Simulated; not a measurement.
`C[SiH2]O[SiH3]` + `[OH][MgH]` → `[MgH][O][SiH3]` + `C[SiH2]O` at 500 K and 1 bar (ligand exchange at the Si–O bond).

Computed with an electronic-structure code on PBE0-D4/def2-TZVP structures; ΔE is electronic, products minus reactants. CCSD(T)/CBS adds triple-zeta CCSD(T) − MP2 to the extrapolated MP2 energy (def2 sets, frozen cores). This one scheme is used for every species. For Mg outer-core shells are correlated without core-valence functions, which leaves a few kJ/mol of doubt a bond. One conformer a species, not always the lowest.

```
         species  CCSD(T)/CBS energy (Eh)  H − E (kJ/mol)  S (J/(mol·K))
`C[SiH2]O[SiH3]`               -696.28988           269.9          442.2
     `[OH][MgH]`               -276.29839            72.2          285.7
`[MgH][O][SiH3]`               -566.62487           126.3          350.1
      `C[SiH2]O`               -405.96945           214.0          347.9
```

H − E and S are ideal-gas, rigid-rotor, harmonic terms from PBE0-D4/def2-TZVP, for one conformer and one mirror image of each species. 1 Eh = 2625.50 kJ/mol, R = 8.31446 J/(mol·K).

Q: By hand: ΔE, ΔH, ΔS and ΔG.

A: ΔE = (-566.62487) + (-405.96945) − (-696.28988) − (-276.29839) = -0.00605 Eh = -15.9 kJ/mol. Δ(H − E) = 126.3 + 214.0 − 269.9 − 72.2 = -1.8, so ΔH = -17.7 kJ/mol. ΔS = 350.1 + 347.9 − 442.2 − 285.7 = -29.9 J/(mol·K). ΔG = -17.7 − 500 × (-29.9)/1000 = -2.8 kJ/mol.

Q: By hand: the equilibrium constant, and the temperature at which ΔG would vanish if ΔH and ΔS stayed fixed.

A: log₁₀ K = −ΔG/(RT ln 10) = 0.3. ΔG = 0 at ΔH/ΔS = 592 K.

TΔS isn't small against ΔH here. The sign of ΔG lies within the doubt. A doubt of 5 kJ/mol in ΔE shifts log₁₀ K by 0.5 here. Other conformers and mirror images would add mixing entropy, several J/(mol·K) or more a flexible species. Modes under 60 cm⁻¹, often nearly free rotors, make the harmonic entropy too high. These are equilibria of isolated gas molecules and say nothing of rates. Largest T1 diagnostic: 0.011 (customary marks: 0.02 for closed shells, 0.045 for open ones).

Wall-clock times of runs on species here (4 to 12 atoms): PBE0-D4/def2-TZVP relaxation (4 runs), 4.4 to 47 s each; PBE0-D4/def2-TZVP vibrational analysis (4 runs), 4.2 s to 6.1 min each. They ran on 2 to 4 threads of Arm Neoverse V1 (where recorded). Some hosts were shared with other jobs. The program was a development build.
